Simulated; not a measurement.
Values are calculated unless marked as measured or tabulated.
Cu, 29 electrons, occupied as [Ar] 3d10 4s1.

Code: a radial shooting solver on a logarithmic mesh with Libxc functionals. Model: scalar-relativistic Kohn-Sham, LB94 model potential, spin-polarised, spherical densities, finite nucleus; open shells are filled with parallel spins first; Fermi nuclear charge, rms radius 3.8823 fm.

Energy parts (eV):
| part | energy |
|---|---|
| kinetic | 45938.341 |
| electron-nucleus | -108820.942 |
| Hartree | 19700.378 |
(The LB94 potential has no energy functional, so no total or exchange-correlation energy is given.)

Orbitals (lengths in bohr, moments of r in powers of bohr):
[
 {"orbital": "1s up", "occ.": "1", "eigenvalue (eV)": "-8929.773", "<r^2>": "0.003637"},
 {"orbital": "1s down", "occ.": "1", "eigenvalue (eV)": "-8929.715", "<r^2>": "0.003637"},
 {"orbital": "2s up", "occ.": "1", "eigenvalue (eV)": "-1084.216", "<r^2>": "0.06477"},
 {"orbital": "2s down", "occ.": "1", "eigenvalue (eV)": "-1084.194", "<r^2>": "0.06478"},
 {"orbital": "2p up", "occ.": "3", "eigenvalue (eV)": "-939.4420", "<r^2>": "0.05174"},
 {"orbital": "2p down", "occ.": "3", "eigenvalue (eV)": "-939.4245", "<r^2>": "0.05174"},
 {"orbital": "3s up", "occ.": "1", "eigenvalue (eV)": "-120.1059", "<r^2>": "0.5915"},
 {"orbital": "3s down", "occ.": "1", "eigenvalue (eV)": "-120.0189", "<r^2>": "0.5927"},
 {"orbital": "3p up", "occ.": "3", "eigenvalue (eV)": "-77.9873", "<r^2>": "0.6699"},
 {"orbital": "3p down", "occ.": "3", "eigenvalue (eV)": "-77.9388", "<r^2>": "0.6725"},
 {"orbital": "3d up", "occ.": "5", "eigenvalue (eV)": "-11.3122", "<r^2>": "1.385"},
 {"orbital": "3d down", "occ.": "5", "eigenvalue (eV)": "-11.4327", "<r^2>": "1.416"},
 {"orbital": "4s up", "occ.": "1", "eigenvalue (eV)": "-9.0817", "<r^2>": "8.582"},
 {"orbital": "4s down", "occ.": "0", "eigenvalue (eV)": "-9.4864", "<r^2>": "8.203"},
 {"orbital": "4p up", "occ.": "0", "eigenvalue (eV)": "-4.2836", "<r^2>": "18.68"},
 {"orbital": "4p down", "occ.": "0", "eigenvalue (eV)": "-4.4526", "<r^2>": "17.23"},
 {"orbital": "4d up", "occ.": "0", "eigenvalue (eV)": "-1.2616", "<r^2>": "124.1"},
 {"orbital": "4d down", "occ.": "0", "eigenvalue (eV)": "-1.1834", "<r^2>": "125.1"},
 {"orbital": "4f up", "occ.": "0", "eigenvalue (eV)": "-0.6653", "<r^2>": "513.3"},
 {"orbital": "4f down", "occ.": "0", "eigenvalue (eV)": "-0.6083", "<r^2>": "553.4"},
 {"orbital": "5s up", "occ.": "0", "eigenvalue (eV)": "-2.2455", "<r^2>": "74.68"},
 {"orbital": "5s down", "occ.": "0", "eigenvalue (eV)": "-2.2016", "<r^2>": "72.29"}
]

The highest occupied level is 4s up at -9.082 eV. The configuration is held as typed, so some empty levels lie below it. Summed over all electrons, <r^2> = 28.24 bohr^2, which gives a Langevin (diamagnetic) susceptibility term of -22.4 x 10^-6 cm^3/mol. Spin moment in Bohr magnetons: 1. The spin density at the nucleus is 8.842 e/bohr^3 (1s 0.092, 2s 0.024, 3s 0.172, 4s 8.554). The electron density at the nucleus is 2.241e+04 e/bohr^3 (large components only).

Timing: the calculation behind this took 9.7 s of wall time on one thread (processor not recorded).
